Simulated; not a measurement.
The gradient vanishes at this geometry of [LaCl2]+.

```xyz
3

La     0.0000     0.0000     0.0000
Cl     0.0000     0.0000     2.5752
Cl     0.0000     0.0000    -2.5752
```
Charge +1, spin multiplicity 1.

Q: A frequency calculation with frozen-core CCSD(T)/def2-TZVP with def2 ECPs, restricted follows. What does it show?

A: Saddle of order 2, 78i, 78i cm⁻¹. Vibrational wavenumbers (cm⁻¹): 78i, 78i, 343, 373. The lowest imaginary mode moves mainly Cl2, Cl3, La1. Stepping along it and relaxing lowers the energy by 11.9 kcal/mol: the bonds are kept, in a shape that is bent, 109° (that point against this one: Cl–La 2.52 against 2.58 Å; sorted bond angles differing by up to 71°), and the point group is then C2v (minimum). Frozen orbitals beyond the core potentials: 10. Spin–orbit coupling is left out, which matters for heavy atoms.
